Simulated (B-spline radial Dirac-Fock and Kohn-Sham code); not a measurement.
## Compton profile of Ra⁵⁷⁺

System: Ra⁵⁷⁺, configuration [Ar] 3d10 4s2 4p1.

Level of theory: the impulse approximation on Dirac-Fock orbitals of the configuration average with a finite nucleus; a radial atomic solver. pz is in atomic units of momentum; subshell profiles are per electron, for a selection of subshells; open shells are spread over both j values by their weights.

```
  pz   J total   J 2p1/2   J 3p3/2   J 3d3/2   J 4p3/2
   0     1.034    0.0137    0.0386    0.0249    0.0686
0.43     1.031    0.0137    0.0386    0.0249    0.0686
0.62     1.028    0.0137    0.0386    0.0249    0.0686
0.89     1.023    0.0137    0.0386    0.0249    0.0685
 1.3     1.010    0.0137    0.0386    0.0249    0.0683
 1.9    0.9845    0.0137    0.0386    0.0249    0.0676
 2.7    0.9411    0.0137    0.0384    0.0249    0.0651
 3.8    0.8734    0.0137    0.0379    0.0249    0.0577
 5.5    0.7744    0.0137    0.0359    0.0248    0.0391
   8    0.6612    0.0136    0.0299    0.0243    0.0150
  11    0.5392    0.0134    0.0199    0.0223   0.00756
  17    0.3153    0.0122   0.00525    0.0147   0.00471
  24    0.1688   0.00998   0.00183   0.00645  0.000850
  34   0.07709   0.00635   0.00162   0.00160  0.000547
  49   0.02968   0.00270  0.000686  0.000209  0.000265
  71   0.01075  0.000741  0.000136  1.70e-05  5.31e-05
 100  0.004003  0.000170  2.04e-05  1.34e-06  7.83e-06
```

J(0) = 1.034. The 4s1/2 subshell gives the largest part, 20 %.

Mean momentum ⟨p⟩ by subshell (a.u.): 1s1/2 102, 2s1/2 36.6, 2p1/2 47.6, 2p3/2 39.3, 3s1/2 18.7, 3p1/2 22.2, 3p3/2 19.8, 3d3/2 23.7, 3d5/2 22.9, 4s1/2 11.7, 4p1/2 13.2, 4p3/2 12.3.

Values without a named source are computed, but for edge energies of neutral atoms, which are taken from tables.
